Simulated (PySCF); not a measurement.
C2H9AlO2, neutral, multiplicity 1.

```xyz
14

Al     0.1983    -0.0969    -0.1350
C      1.2253     1.5469    -0.4709
H      1.9560     1.3970    -1.2860
H      1.8091     1.8738     0.4086
H      0.5847     2.3923    -0.7800
C      1.0371    -1.7200     0.5840
H      1.7036    -1.4932     1.4348
H      1.6602    -2.2278    -0.1744
H      0.2941    -2.4567     0.9358
O     -1.2537    -0.3032    -1.1369
H     -1.4556    -1.0627    -1.6895
O     -1.1999     0.5542     1.1891
H     -1.8678     0.3542     0.4843
H     -1.2077     1.5137     1.3246
```

Coordinates come from a B3LYP-D3(BJ)/def2-SVP optimisation. The structure was generated by enumeration; whether it is a known compound was not checked. Other conformers were not sampled.

Level of theory: PBE0/pcSseg-1 (PySCF). Non-relativistic, no solvent.

Computed absolute GIAO shielding of each atom: isotropic value and principal components (ppm):
```json
[
 {"atom": "Al1", "σ(iso)": "402.4", "σ11": "343.4", "σ22": "363.0", "σ33": "500.7", "span": "157.3"},
 {"atom": "C2", "σ(iso)": "196.5", "σ11": "193.0", "σ22": "195.5", "σ33": "201.1", "span": "8.1"},
 {"atom": "H3", "σ(iso)": "31.9", "σ11": "27.7", "σ22": "28.8", "σ33": "39.2", "span": "11.5"},
 {"atom": "H4", "σ(iso)": "32.1", "σ11": "28.1", "σ22": "29.2", "σ33": "39.0", "span": "10.9"},
 {"atom": "H5", "σ(iso)": "32.2", "σ11": "27.7", "σ22": "29.7", "σ33": "39.3", "span": "11.5"},
 {"atom": "C6", "σ(iso)": "197.0", "σ11": "192.4", "σ22": "197.4", "σ33": "201.1", "span": "8.7"},
 {"atom": "H7", "σ(iso)": "31.9", "σ11": "27.7", "σ22": "29.2", "σ33": "38.9", "span": "11.3"},
 {"atom": "H8", "σ(iso)": "32.0", "σ11": "27.9", "σ22": "29.0", "σ33": "39.1", "span": "11.3"},
 {"atom": "H9", "σ(iso)": "32.0", "σ11": "27.4", "σ22": "29.3", "σ33": "39.3", "span": "11.9"},
 {"atom": "O10", "σ(iso)": "292.9", "σ11": "246.9", "σ22": "300.5", "σ33": "331.2", "span": "84.3"},
 {"atom": "H11", "σ(iso)": "30.1", "σ11": "22.3", "σ22": "23.9", "σ33": "44.1", "span": "21.8"},
 {"atom": "O12", "σ(iso)": "271.6", "σ11": "215.2", "σ22": "281.6", "σ33": "317.9", "span": "102.7"},
 {"atom": "H13", "σ(iso)": "25.2", "σ11": "14.8", "σ22": "22.8", "σ33": "38.1", "span": "23.4"},
 {"atom": "H14", "σ(iso)": "28.5", "σ11": "21.5", "σ22": "23.9", "σ33": "40.3", "span": "18.8"}
]
```
